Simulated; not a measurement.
Geometry optimisation, DFT PBE-D3(BJ), scalar-relativistic, plane waves, PAW.

input.yaml

```yaml
crystal:
  lattice:
    - [7.287362, 0.0, 0.0]
    - [0.0, 7.287362, 0.0]
    - [0.0, 0.0, 7.287362]
  atoms:
    - { symbol: O, position: [0.1569793, 0.7767651, 0.6466401] }
    - { symbol: H, position: [0.2035732, 0.8876046, 0.7032859] }
    - { symbol: H, position: [0.23374, 0.7607882, 0.5393197] }
    - { symbol: O, position: [0.5287975, 0.0436976, 0.7028121] }
    - { symbol: H, position: [0.5887586, 0.1397218, 0.6331762] }
    - { symbol: H, position: [0.5103309, -0.0535766, 0.614145] }
    - { symbol: O, position: [0.0660269, 0.1678682, 0.4447261] }
    - { symbol: H, position: [0.1013168, 0.2684169, 0.3652923] }
    - { symbol: H, position: [0.1636047, 0.07895, 0.4293225] }
    - { symbol: O, position: [0.0519682, 0.4384565, 0.0759609] }
    - { symbol: H, position: [0.0307792, 0.5505133, 0.0077008] }
    - { symbol: H, position: [0.0115268, 0.3424173, -0.0065382] }
    - { symbol: O, position: [0.6184812, 0.0358233, 0.042137] }
    - { symbol: H, position: [0.6841702, -0.0719919, 0.0005921] }
    - { symbol: H, position: [0.701781, 0.0929169, 0.1285464] }
    - { symbol: O, position: [0.2313996, 0.9241527, 0.0919283] }
    - { symbol: H, position: [0.2132053, 1.0290881, 0.0124132] }
    - { symbol: H, position: [0.3093288, 0.8431732, 0.020974] }
    - { symbol: O, position: [0.4581235, 0.5374106, 0.6451634] }
    - { symbol: H, position: [0.5443906, 0.4432074, 0.6818902] }
    - { symbol: H, position: [0.3538954, 0.4692352, 0.5987548] }
    - { symbol: O, position: [0.799865, 0.6717306, 0.7365648] }
    - { symbol: H, position: [0.8731006, 0.6443779, 0.8440521] }
    - { symbol: H, position: [0.7395514, 0.5566391, 0.7086126] }
    - { symbol: O, position: [0.4512556, 0.3301385, 0.0796825] }
    - { symbol: H, position: [0.4574051, 0.3108247, 0.2110381] }
    - { symbol: H, position: [0.3380998, 0.2704403, 0.0436681] }
    - { symbol: O, position: [0.6949559, 0.9460703, 0.3734735] }
    - { symbol: H, position: [0.5938496, 0.8638751, 0.3996766] }
    - { symbol: H, position: [0.7374109, 0.9076073, 0.2535431] }
    - { symbol: C, position: [0.6922988, 0.4881517, 0.3059917] }
    - { symbol: C, position: [0.8713826, 0.522694, 0.3891717] }
    - { symbol: "N", position: [1.0158373, 0.550557, 0.4562674] }
    - { symbol: H, position: [0.7056687, 0.389615, 0.1939688] }
    - { symbol: H, position: [0.5978819, 0.4326283, 0.4081679] }
    - { symbol: H, position: [0.6352673, 0.6155789, 0.2517043] }
basis:
  ecutwfc: 420.0
kpoints:
  mp_grid: { grid: [1, 1, 1] }
hamiltonian:
  xc: pbe
  dispersion: d3bj
scf:
  occupations: { method: fermi_dirac, width: 0.02 }
  lower_state_search: "off"
relax:
  f_tol: 0.3
  max_steps: 15
  adjacent_minimum: "off"
```

Launched with:

```bash
$ dft run input.yaml --threads 1 --pin off --max-ram 3072MiB --backend cpu --events-out ev --progress --plain --runs-dir out
```

Question: Where does it end, and by what steps?

Answer: It did not converge within its limit. Limits of this set-up: coarse k mesh. After 14 steps the energy has fallen by 6.195 eV; H5 moved furthest, 1.53 Å.

| step | energy less start (eV) | largest force component (eV/Å) | accepted |
| --- | --- | --- | --- |
| 0 | 0.0000 | 1.975 | yes |
| 1 | -1.0974 | 1.735 | yes |
| 2 | -1.7539 | 2.107 | yes |
| 3 | -2.4678 | 1.803 | yes |
| 4 | -3.1593 | 1.991 | yes |
| 5 | -3.6820 | 1.702 | yes |
| 6 | -4.1837 | 1.507 | yes |
| 7 | -4.6189 | 1.075 | yes |
| 8 | -4.9254 | 0.986 | yes |
| 9 | -5.2196 | 0.848 | yes |
| 10 | -5.4776 | 0.709 | yes |
| 11 | -5.6786 | 0.739 | yes |
| 12 | -5.8493 | 0.695 | yes |
| 13 | -6.0342 | 0.803 | yes |
| 14 | -6.1954 | 1.035 | yes |

```xyz
36
Lattice="7.2874 0.0000 0.0000 0.0000 7.2874 0.0000 0.0000 0.0000 7.2874" Properties=species:S:1:pos:R:3
O 0.819 5.254 5.374
H 1.490 5.980 5.401
H 0.758 4.997 4.421
O 2.910 -0.113 5.575
H 2.847 0.566 4.858
H 3.817 -0.493 5.462
O 1.103 1.080 3.251
H 1.077 2.008 2.937
H 1.299 0.575 2.424
O 0.433 2.717 -0.549
H 0.529 3.649 -0.870
H 0.201 2.228 -1.359
O 5.312 0.427 0.626
H 5.306 -0.352 0.013
H 6.235 0.731 0.627
O 1.800 6.869 0.883
H 2.152 7.148 -0.006
H 2.047 5.904 0.919
O 3.847 3.567 5.090
H 3.589 3.143 5.960
H 3.012 3.949 4.771
O 5.352 5.632 6.151
H 6.263 5.608 5.764
H 4.860 4.883 5.715
O 3.101 2.581 0.208
H 3.534 1.718 0.361
H 2.141 2.409 0.042
O 4.495 6.607 3.102
H 3.550 6.652 2.883
H 4.911 7.022 2.311
C 5.357 3.640 1.939
C 6.669 3.952 2.442
N 7.739 4.170 2.841
H 5.421 2.762 1.288
H 4.681 3.432 2.781
H 4.978 4.482 1.352
```

Run time: 49 s on 1 thread of Arm Neoverse V1, with other jobs on the host, peak memory 0.41 GiB.
